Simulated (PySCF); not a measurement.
**Simulated characterisation data**

Theory: NMR shieldings at PBE0/pcSseg-1/GIAO, geometry from GFN2-xTB, in PySCF 2.14.0 with density-fitted response routines (non-relativistic Hamiltonian, single conformer, no solvent model, one averaged value for each set of equivalent atoms).

Scale: ¹H and ¹³C against TMS (reference shieldings calculated alike). Splittings of carbon signals by F and P are missing where no couplings were computed. Where no couplings were computed, multiplicities follow the n + 1 count of equivalent neighbours, and m marks all less simple cases (inequivalent or close neighbours, rings, F or P nearby). Shifts are as computed. Against solution values, carbons near 30 ppm lie about +3 ppm off and those near 130 ppm about +5 ppm. Of 1211 compounds with measured shifts, 218 miss one by over three times the rms of a fit or turn the order of signals round; such compounds aren't used in these exercises.

Compound 1 (C5H6NOP). ¹H NMR (500 MHz, computed): δ 9.01 (m, 1H), 8.47 (m, 1H), 8.18 (m, 1H), 4.10 (s, 3H). ¹³C{¹H} NMR (computed): δ 171.0 (C), 157.6 (CH), 143.9 (CH), 143.5 (CH), 55.6 (CH3). Structure: `COc1cpccn1`.

Compound 2 (C5H10F2Si). ¹H NMR (500 MHz, computed): δ 5.08 (m, 1H), 4.98 (m, 1H), 2.50 (m, 1H), 2.11 (m, 1H), 1.77 (m, 1H), 1.48 (m, 1H), 1.30 (m, 1H), 1.29 (m, 1H), 1.18 (m, 1H), 1.14 (m, 1H). ¹³C{¹H} NMR (computed): δ 87.8, 36.6, 27.1, 25.1, 15.5. Structure: SMILES F[C@@H]1CCCC[Si@@H]1F.

Of two timed runs behind this (PBE0/pcSseg-1 NMR shielding; inputs of 14 to 18 atoms), the shorter needed 25 s of wall time and the longer 31 s, on one thread of Arm Neoverse V2 (where recorded). Some hosts were shared, so the times are rough.
